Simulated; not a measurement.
Trial structure: TiCl4 (intended: bonds Ti1–Cl2, Ti1–Cl3, Ti1–Cl4, Ti1–Cl5), bond Ti1-Cl5 stretched by 0.9 A.

```xyz
5

Ti     0.1163     0.1373    -0.0040
Cl     1.8055    -0.4040    -1.1481
Cl     0.7199     0.6051     1.9638
Cl    -0.8127     1.8212    -0.8741
Cl    -1.8290    -2.1597     0.0622
```
Charge 0, spin multiplicity 3.

Problem. Describe the outcome of relaxing it with B3LYP (VWN5)/def2-TZVP, unrestricted.

Solution. After 12 energy evaluations the energy has fallen by 1.54 eV and the intended bonds are there. The end point (C2v): minimum.

Final geometry:
Bond lengths (Å): Ti1–Cl2 2.209, Ti1–Cl3 2.209, Ti1–Cl4 2.385, Ti1–Cl5 2.385; angles (°): Cl2–Ti1–Cl3 119.4, Cl2–Ti1–Cl4 114.8, Cl2–Ti1–Cl5 114.8, Cl3–Ti1–Cl4 114.8, Cl3–Ti1–Cl5 114.8, Cl4–Ti1–Cl5 67.6.

At the end point <S²> = 2.01. The multiplicity was held at 3, which is an excited state: the ground state of TiCl4 (d⁰) is a tetrahedral closed-shell singlet, not computed here. The C2v shape, with two long bonds and a narrow Cl4–Ti1–Cl5 angle, belongs to the triplet. Bonds are judged by distance (1.2 times the sum of covalent radii, 1.32 for bridging hydrogen, 1.5 where pieces are held stiffly; atoms across a flat four-ring of two O, N, S or halogen bridges, and doubly bridged s-block atoms, are not joined).
